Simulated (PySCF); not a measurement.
Structure with atom numbers: `[CH:1]#[C:2][Si:3]([OH:4])([OH:5])[SiH2:6][CH:7]=[CH2:8]`. Hydrogens are named by the atom that carries them. Ha(C8) is cis to Si6; Hb(C8) is trans to Si6.

- geometry from GFN2-xTB
- GIAO PBE0/pcSseg-1 shieldings
- run in PySCF 2.14.0 with density-fitted response routines
- non-relativistic, one conformer, equivalent nuclei averaged, isolated molecule

Scale: 13C and 1H and 29Si against TMS; H2O for 17O (reference shieldings calculated alike).

```json
{"atoms": "Ha(C8)", "nucleus": "1H", "count": "1", "Hirshfeld charge": "0.04", "δ (ppm)": "?"}
{"atoms": "H(C7)", "nucleus": "1H", "count": "1", "Hirshfeld charge": "0.04", "δ (ppm)": "6.39"}
{"atoms": "Si6", "nucleus": "29Si", "count": "1", "Hirshfeld charge": "0.24", "δ (ppm)": "-88.1"}
{"atoms": "H(O4)/H(O5)", "nucleus": "1H", "count": "2", "Hirshfeld charge": "0.18", "δ (ppm)": "1.90"}
{"atoms": "Hb(C8)", "nucleus": "1H", "count": "1", "Hirshfeld charge": "0.05", "δ (ppm)": "6.52"}
{"atoms": "H(Si6)", "nucleus": "1H", "count": "2", "Hirshfeld charge": "-0.08", "δ (ppm)": "4.06"}
{"atoms": "C8", "nucleus": "13C", "count": "1", "Hirshfeld charge": "-0.08", "δ (ppm)": "?"}
{"atoms": "H(C1)", "nucleus": "1H", "count": "1", "Hirshfeld charge": "0.10", "δ (ppm)": "1.91"}
{"atoms": "C1", "nucleus": "13C", "count": "1", "Hirshfeld charge": "-0.09", "δ (ppm)": "98.2"}
{"atoms": "C2", "nucleus": "13C", "count": "1", "Hirshfeld charge": "-0.17", "δ (ppm)": "?"}
{"atoms": "O4/O5", "nucleus": "17O", "count": "2", "Hirshfeld charge": "-0.30", "δ (ppm)": "58.5"}
{"atoms": "C7", "nucleus": "13C", "count": "1", "Hirshfeld charge": "-0.14", "δ (ppm)": "135.3"}
{"atoms": "Si3", "nucleus": "29Si", "count": "1", "Hirshfeld charge": "0.42", "δ (ppm)": "?"}
```

Q: Complete the table.

A: 
- C8: 147.5 ppm, terminal =CH2 carbon; as expected for a trigonal carbon in a double bond
- C2: 93.7 ppm, alkyne carbon; the triple bond shields along its axis, which puts it between sp3 and sp2 carbons
- Ha(C8): 6.96 ppm, hydrogen on a terminal =CH2 carbon; attached to an sp2 carbon and in the plane of the double bond
- Si3: -31.5 ppm, silicon bonded to C, 2 O, Si

OH/NH shifts are gas-phase values; hydrogen bonding in solution moves them, usually downfield. Shifts are as computed. Against solution values, carbons near 30 ppm lie about +3 ppm off and those near 130 ppm about +5 ppm. Of 1211 compounds with measured shifts, 218 miss one by over three times the rms of a fit or turn the order of signals round; such compounds aren't used in these exercises. Experimental scales use liquid or dissolved standards, which lie at an offset from isolated H2O (liquid H2O: subtract about 36 ppm).

Run time: the PBE0/pcSseg-1 NMR shielding run behind this (16 atoms in its input) took 88 s of wall time on one thread of Intel Xeon at 2.5 GHz, with a peak memory of 0.78 GiB. The host was shared, so the time is rough.
